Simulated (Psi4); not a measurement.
HCl₃Si, charge -1, doublet, at a GFN2-xTB geometry (a state made from the parent by changing its charge; the spin is typed, not shown lowest) (a gas-phase anion, which may not be bound at this level). Base run: PBE/aug-cc-pVDZ (Psi4).

Input for Psi4:
```
memory 2 GB

molecule mol {
-1 2
Si    0.244709    0.271687    0.126767
Cl   -1.093359   -1.236584   -0.348201
Cl   -1.275155    1.967754    0.228182
Cl    2.145296   -0.970500   -0.077334
H     0.368781    0.264988    1.580263
}

set {
  basis aug-cc-pvdz
  reference uks
}

energy('pbe')
print_variables()
```

Variants of this job, named by their change:

```
change                                                   ΔE vs base (mEh)  basis functions  orbitals kept  SCF cycles
-------------------------------------------------------  ----------------  ---------------  -------------  ----------
base                                                                0.000              117            117           9
s_tolerance = 1e-3 (with s_orthogonalization canonical)             0.676              117            115           9
s_orthogonalization = partialcholesky                               0.000              117            117           9
s_tolerance = 1e-4 (with s_orthogonalization canonical)             0.000              117            117           9
s_tolerance = 1e-6 (with s_orthogonalization canonical)             0.000              117            117           9
s_tolerance = 1e-2 (with s_orthogonalization canonical)             5.700              117            112           9
puream = off                                                       -6.419              125            125           9
s_orthogonalization = symmetric                                     0.000              117            117           9
s_tolerance = 1e-5 (with s_orthogonalization canonical)             0.000              117            117           9
```

Open shells are given as the SCF converged; they aren't shown to be the lowest states, and a large step between rows can be another state.

A gas-phase anion may not be bound at this level; its values then depend on the basis.
